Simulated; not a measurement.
Worked example: MgH(OH) + B(CH3)2(SH) → MgH(SH) + B(CH3)2(OH)

Species: MgH(OH), singlet; B(CH3)2(SH), singlet; MgH(SH), singlet; B(CH3)2(OH), singlet. The partners trade OH for SH: Mg–OH and B–SH bonds give way to Mg–SH and B–OH.

Shapes, held fixed at every level: PBE0-D4/def2-TZVP. Programs: an electronic-structure code. The zero-point and thermal change to 298 K, harmonic and unscaled (PBE0-D4/def2-TZVP), is +2.0 kJ/mol.

At CCSD(T)/def2-TZVPP; 1 Eh = 2625.50 kJ/mol:

```
    species  energy (Eh)
    MgH(OH)  -276.174879
B(CH3)2(SH)  -502.844012
    MgH(SH)  -598.773789
B(CH3)2(OH)  -180.269418
```

Q: Work out ΔH(298 K) of the reaction at this level.

A: 
1. Products less reactants: (-598.773789) + (-180.269418) − [(-276.174879) + (-502.844012)] = -0.024316 Eh = -63.8 kJ/mol.
2. With the thermal change: -63.8 + (+2.0) = -61.8 kJ/mol.

Other levels give -78.4 (HF/def2-TZVPP) to -59.4 kJ/mol (B3LYP-D4/def2-TZVPP). No measured value is set beside it here. Correlated rows may include outer-core shells of Mg, which these sets cover unevenly.

Run times: 32 timed runs behind this (inputs of 4 to 11 atoms) took 0.25 s to 3.3 min of wall time each (median 2.9 s), on 2 to 4 threads of Arm Neoverse V1 (where recorded). Some hosts were shared, and the program was a development build.
